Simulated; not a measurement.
Compare A (`CC(=O)[SiH2][SiH3]`) with its isomer B (`COC1[SiH2][SiH2]1`).

Isolated molecules relaxed with PBE0-D4/def2-TZVP; ΔE leaves out vibrations. CBS: MP2 limit from def2 TZ/QZ plus the TZ coupled-cluster correction, frozen cores. DFT in def2-TZVPP. Each species was taken in one conformer, which may not be the lowest.

A:

```xyz
13

C     0.4840    1.0758   -1.8054
C     0.9053    0.8663   -0.3787
O     2.0642    0.8894   -0.0382
Si   -0.4408    0.4883    0.9652
Si   -0.5556   -1.8365    1.2056
H    -0.1470    1.9677   -1.8717
H    -0.1311    0.2341   -2.1396
H     1.3561    1.1853   -2.4509
H    -1.7714    1.0124    0.5445
H    -0.0198    1.1440    2.2286
H     0.7666   -2.3701    1.6229
H    -0.9318   -2.4449   -0.0998
H    -1.5789   -2.2119    2.2175
```

B:

```xyz
13

C    -0.468    2.041    0.136
O    -0.397    0.984   -0.785
C    -0.445   -0.265   -0.172
Si    0.973   -1.033    0.879
Si    0.122   -1.847   -1.054
H    -1.414    2.023    0.694
H     0.360    1.992    0.858
H    -0.402    2.972   -0.428
H    -1.398   -0.464    0.344
H     0.669   -1.458    2.268
H     2.300   -0.388    0.738
H    -0.880   -2.925   -1.236
H     0.980   -1.633   -2.242
```

Task: Which is lower in electronic energy at CCSD(T)/CBS, and by how much? (Best estimate.)

Result: Computed: A, by 147.8 kJ/mol.

Task: Give E(B) − E(A) in kJ/mol with BLYP-D4, MP2/def2-TZVPP, CCSD/def2-TZVPP, PBE-D4, HF/def2-TZVPP, r2SCAN-D4, PBE0-D4. (Best estimate.)

Result: the program gave: BLYP-D4 161.7, MP2/def2-TZVPP 146.0, CCSD/def2-TZVPP 153.4, PBE-D4 141.3, HF/def2-TZVPP 182.6, r2SCAN-D4 144.7, PBE0-D4 138.1. None reverses the order clearly.

Task: Does the order hold for the free energy at 298.15 K (harmonic terms from PBE0-D4)? (Estimate.)

Result: Computed: Yes: G(B) − G(A) = +165.8 kJ/mol, for one conformer each. Modes under 60 cm⁻¹, often nearly free rotors, make the harmonic entropy too high.

Largest T1 diagnostic: 0.015.

At CCSD(T), def2-SVP lies +15.5 kJ/mol from the extrapolated value and def2-TZVPP +3.3 kJ/mol. From PBE to PBE0 (25 % exact exchange), in def2-TZVPP and without D4, E(B) − E(A) moves by −3.5 kJ/mol.

Wall times of runs on species here (13 atoms): BLYP-D4/def2-TZVPP single point (2 runs), 2.1 to 2.4 s each; PBE-D4/def2-TZVPP single point (2 runs), 2.6 to 3 s each; r2SCAN-D4/def2-TZVPP single point (2 runs), 4.5 s each; CCSD(T)/def2-SVP single point (2 runs), 4.7 to 5.5 s each; PBE0-D4/def2-TZVP vibrational analysis (2 runs), 2.8 to 3 min each; CCSD(T)/def2-TZVPP single point (2 runs), 3.2 to 3.6 min each. They ran on 4 threads of Arm Neoverse V2 or Intel Xeon 6975P-C. The hosts were shared with other jobs. The program was a development build.
